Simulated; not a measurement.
Reaction (atomization): `C[SiH2][SiH](C)F` → 2 C• + F• + 9 H• + 2 Si•

Computed with an electronic-structure code on PBE0-D4/def2-TZVP structures; ΔE is electronic, products minus reactants. CBS: MP2 limit from def2 TZ/QZ plus the TZ coupled-cluster correction, frozen cores. This one scheme is used for every species, atoms too. Functionals use def2-TZVPP. Open shells (•) are unrestricted, without spin–orbit coupling. Spin–orbit coupling would lower the free atoms: a little for C, F, Si. One conformer a species, not always the lowest.

Task: What is ΔE at CCSD(T)/CBS? (An estimate is asked.)

Result: the program gave: +5029.4 kJ/mol.

Task: What do these levels give: B2PLYP, r2SCANh, r2SCAN0, HF/def2-SVP, SCS-MP2/def2-TZVPP, CCSD/def2-TZVPP? (Best estimate.)

Result: Computed: B2PLYP 4963.7, r2SCANh 5002.9, r2SCAN0 4976.6, HF/def2-SVP 3832.2, SCS-MP2/def2-TZVPP 4942.8, CCSD/def2-TZVPP 4861.1 kJ/mol.

Largest T1 diagnostic among the species: 0.012.

Leaving LDA and LC-ωPBE aside and taking each functional with its dispersion term where it has one, the values, not all of them listed here, spread over 108.9 kJ/mol, from BHLYP-D4 to ωB97X-V. LDA lies +588.0 kJ/mol from PBE without D4, its usual overbinding. From BLYP to BHLYP (50 % exact exchange), in def2-TZVPP and without D4, ΔE moves by −17.1 kJ/mol: exact exchange takes away binding that semilocal exchange gives to molecules. The D4 term adds +45.2 kJ/mol with B3LYP and +24.0 kJ/mol with PBE0; it sums over pairs of atoms, weighted by their polarisabilities, and B3LYP, whose exchange is more repulsive, gets the larger term.

B3LYP here is the variant with VWN-RPA as its local correlation; programs differ in this.

For atomizations the MP2-based limit and the directly extrapolated one differ by several kJ/mol either way, and by 10 to 25 for some Ge, Se and Sn compounds, so smaller differences from it don't rank the levels.

Wall times of runs on species here (14 atoms): LC-wPBE/def2-TZVPP single point, 1.8 s; PBE0-D4/def2-TZVPP single point, 1.9 s; CCSD(T)/def2-SVP single point, 3.3 s; wB97X-V/def2-TZVPP single point, 4.5 s; PBE0-D4/def2-TZVP vibrational analysis, 1.8 min; CCSD(T)/def2-TZVPP single point, 4.3 min. They ran on 4 threads of AMD EPYC 9R45. The hosts were shared, so the times are rough. The program was a development build.
